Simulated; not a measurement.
Values are calculated unless marked as measured or tabulated.
All-electron atom: Bh III in [Rn] 5f14 6d4 7s1. Level of theory: Dirac Kohn-Sham, PBEsol, spin-unpolarised, spherical densities, finite nucleus; open shells fill j = l - 1/2 first; Fermi nuclear charge, rms radius 5.97 fm (estimated from 0.836 A^(1/3) + 0.57 fm) (a radial shooting solver on a logarithmic mesh with Libxc functionals).

Normalised radial functions P(r) = r R(r) (large component), r in bohr:

| r | 5f5/2 | 5f7/2 |
|---|---|---|
| 0.001022 | 0.0000 | 0.0000 |
| 0.00119 | 0.0000 | 0.0000 |
| 0.001397 | 0.0000 | 0.0000 |
| 0.001626 | 0.0000 | 0.0000 |
| 0.001893 | 0.0000 | 0.0000 |
| 0.002221 | 0.0000 | 0.0000 |
| 0.002586 | 0.0000 | 0.0000 |
| 0.00301 | 0.0000 | 0.0000 |
| 0.003532 | 0.0000 | 0.0000 |
| 0.004112 | 0.0000 | 0.0000 |
| 0.004787 | 0.0000 | 0.0000 |
| 0.005618 | 0.0001 | 0.0000 |
| 0.00654 | 0.0001 | 0.0001 |
| 0.007675 | 0.0002 | 0.0001 |
| 0.008935 | 0.0003 | 0.0002 |
| 0.0104 | 0.0006 | 0.0004 |
| 0.01221 | 0.0010 | 0.0007 |
| 0.01421 | 0.0017 | 0.0012 |
| 0.01654 | 0.0027 | 0.0021 |
| 0.01941 | 0.0046 | 0.0037 |
| 0.0226 | 0.0076 | 0.0062 |
| 0.02631 | 0.0124 | 0.0103 |
| 0.03088 | 0.0203 | 0.0172 |
| 0.03594 | 0.0321 | 0.0277 |
| 0.04218 | 0.0511 | 0.0449 |
| 0.04911 | 0.0779 | 0.0694 |
| 0.05717 | 0.1161 | 0.1048 |
| 0.06709 | 0.1717 | 0.1570 |
| 0.0781 | 0.2414 | 0.2231 |
| 0.09092 | 0.3273 | 0.3058 |
| 0.1067 | 0.4312 | 0.4073 |
| 0.1242 | 0.5329 | 0.5085 |
| 0.1458 | 0.6249 | 0.6030 |
| 0.1697 | 0.6744 | 0.6587 |
| 0.1975 | 0.6611 | 0.6553 |
| 0.2318 | 0.5547 | 0.5628 |
| 0.2699 | 0.3544 | 0.3772 |
| 0.3142 | 0.0655 | 0.1021 |
| 0.3687 | -0.3001 | -0.2533 |
| 0.4292 | -0.6534 | -0.6036 |
| 0.4997 | -0.9533 | -0.9078 |
| 0.5864 | -1.1568 | -1.1230 |
| 0.6826 | -1.2186 | -1.2002 |
| 0.8011 | -1.1539 | -1.1523 |
| 0.9326 | -1.0023 | -1.0142 |
| 1.086 | -0.8048 | -0.8259 |
| 1.274 | -0.5893 | -0.6147 |
| 1.483 | -0.4062 | -0.4311 |
| 1.727 | -0.2593 | -0.2809 |
| 2.026 | -0.1481 | -0.1643 |
| 2.359 | -0.0792 | -0.0903 |
| 2.746 | -0.0382 | -0.0449 |
| 3.223 | -0.0155 | -0.0190 |
| 3.752 | -0.0057 | -0.0073 |
| 4.403 | -0.0017 | -0.0022 |
| 5.125 | -0.0004 | -0.0006 |
| 5.967 | -0.0001 | -0.0001 |
| 7.002 | 0.0000 | 0.0000 |
| 8.152 | 0.0000 | 0.0000 |

5f5/2: eigenvalue -55.595 eV, 1 radial node at r = 0.324 bohr, <r> = 0.822 bohr, 90 % of the charge inside 1.26 bohr. 5f7/2: eigenvalue -51.508 eV, 1 radial node at r = 0.330 bohr, <r> = 0.844 bohr, 90 % of the charge inside 1.30 bohr.

The run behind this took 0.28 s (wall time) on one thread (processor not recorded).
